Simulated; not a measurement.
A set of 12 reactions (group exchange), with CCSD(T)/CBS values in kJ/mol:

```csv
reaction,ΔE
`C#[C][SnH]([F])[Cl]` + CH₄ → `C#[C][SnH]([CH3])[F]` + HCl,97.5
`CC(C)(C)[SiH3]` + `OC1([SiH3])[SiH2]S1` → `[SiH3]C1([SiH3])[SiH2]S1` + `CC(C)(C)O`,-77.4
`CC(C)(C)[SiH3]` + `[NH2][GeH2][CH2]O` → `O[CH2][GeH2][SiH3]` + `CC(C)(C)N`,36.0
`C#[C][SnH]([F])[Cl]` + CH₄ → `C#[C][SnH]([CH3])[Cl]` + H–F,59.4
`CC(C)(C)[SiH3]` + `CC(C)C=O` → `CC(C)C(=O)C(C)(C)C` + SiH₄,-7.9
`C[O][Mo]([NH2])(=[O])=[O]` + CH₄ → `[CH3][Mo]([NH2])(=[O])=[O]` + CH₃OH,106.5
`CC(C)(C)[SiH3]` + `S[CH2][GeH2][Cl]` → `[SiH3][GeH2][CH2]S` + `CC(C)(C)Cl`,82.2
`CC(C)(C)[SiH3]` + `NC(O)(F)F` → `OC(F)(F)[SiH3]` + `CC(C)(C)N`,46.0
`[Cl][Zr]12345678([Cl])([C@H]9[C@@H]1[C@@H]2[C@@H]3[C@H]94)[C@H]1[C@@H]5[C@@H]6[C@@H]7[C@H]18` + CH₄ → `[CH3][Zr]12345678([Cl])([C@H]9[C@@H]1[C@@H]2[C@@H]3[C@H]94)[C@H]1[C@@H]5[C@@H]6[C@@H]7[C@H]18` + HCl,202.3
`CC(=O)CC(C)C` + `FC1=CCN1` → `CC1=C(F)NC1` + `CCCC(C)=O`,-3.9
`C[Si](C)(C)[O][Ga]([Cl])[Cl]` + `[F][AlH][F]` → `C[Si](C)(C)[Al]([F])[F]` + `[OH][Ga]([Cl])[Cl]`,122.3
`[OH][Ti]12345678([F])([C@H]9[C@@H]1[C@@H]2[C@@H]3[C@H]94)[C@H]1[C@@H]5[C@@H]6[C@@H]7[C@H]18` + CH₄ → `[CH3][Ti]12345678([OH])([C@H]9[C@@H]1[C@@H]2[C@@H]3[C@H]94)[C@H]1[C@@H]5[C@@H]6[C@@H]7[C@H]18` + H–F,163.0
```

Isolated molecules relaxed with PBE0-D4/def2-TZVP; ΔE leaves out vibrations. CBS: MP2 limit from def2 TZ/QZ plus the TZ coupled-cluster correction, frozen cores. This one scheme is used for every species. DFT in def2-TZVPP. B3LYP here is the variant with VWN-RPA as its local correlation; programs differ in this. Elements past krypton have def2 core potentials. For Ga, Ge, Mo, Sn, Ti, Zr outer-core shells are correlated without core-valence functions, which leaves a few kJ/mol of doubt a bond. Scalar relativity is left out up to krypton. Each species was taken in one conformer, which may not be the lowest.

(1) Give the mean, mean absolute and largest difference (level minus CCSD(T)/CBS, kJ/mol) for: B3LYP-D4, ωB97X-V, ωB97M-V, B2PLYP, PBE, PBE0, MP2/def2-TZVPP, SCS-MP2/def2-TZVPP, CCSD/def2-TZVPP, CCSD(T)/def2-TZVPP, HF/def2-QZVPP, MP2/def2-QZVPP, HF/CBS(def2), CCSD/CBS(def2). (Estimate.)

The largest T1 diagnostic in the set is 0.025, for `[CH3][Mo]([NH2])(=[O])=[O]` (customary mark 0.02).

CCSD(T)/CBS is a level of theory with its own doubt, and the functionals carry their triple-zeta basis error, so these figures describe this set and don't rank the functionals.

Results:

(1) The program gave:
| level | mean | mean absolute | largest |
| --- | --- | --- | --- |
| B3LYP-D4 | 6.6 | 7.7 | 27.9 |
| ωB97X-V | 4.6 | 6.0 | 24.4 |
| ωB97M-V | 4.5 | 4.5 | 16.3 |
| B2PLYP | 6.3 | 7.4 | 26.6 |
| PBE | 2.4 | 12.8 | -36.4 |
| PBE0 | 2.1 | 9.1 | -25.0 |
| MP2/def2-TZVPP | 2.0 | 6.1 | -11.3 |
| SCS-MP2/def2-TZVPP | 2.9 | 3.7 | 9.5 |
| CCSD/def2-TZVPP | 0.6 | 2.7 | 7.7 |
| CCSD(T)/def2-TZVPP | 0.5 | 2.5 | 5.6 |
| HF/def2-QZVPP | 11.6 | 16.0 | 47.0 |
| MP2/def2-QZVPP | 1.8 | 5.6 | -14.9 |
| HF/CBS(def2) | 11.7 | 16.0 | 46.8 |
| CCSD/CBS(def2) | 0.1 | 1.8 | -4.2 |

Wall times of runs on species here (2 to 27 atoms): PBE0-D4/def2-TZVPP single point (36 runs), 0.15 to 11 s each on 2 to 11 threads, plus one NVIDIA H100 GPU for 9 of the runs; B97M-V/def2-TZVPP single point (28 runs), 0.45 to 17 s each on 2 to 11 threads, plus one NVIDIA H100 GPU for 7 of the runs; CCSD(T)/def2-QZVPP single point (6 runs), 0.75 to 87 s each on 2 threads, plus one NVIDIA H100 GPU for one of the runs; wB97M-V/def2-TZVPP single point (36 runs), 0.55 to 26 s each on 2 to 11 threads, plus one NVIDIA H100 GPU for 9 of the runs; PBE0-D4/def2-TZVP relaxation (36 runs), 0.65 to 75 s each on 2 to 11 threads, plus one NVIDIA H100 GPU for 9 of the runs; CCSD(T)/def2-TZVPP single point (36 runs), 0.25 s to 17 min each on 2 to 11 threads, plus one NVIDIA H100 GPU for 9 of the runs. They ran on various AMD EPYC, Arm Neoverse and Intel Xeon processors (where recorded). Some hosts and some GPUs were shared, and the program was a development build.
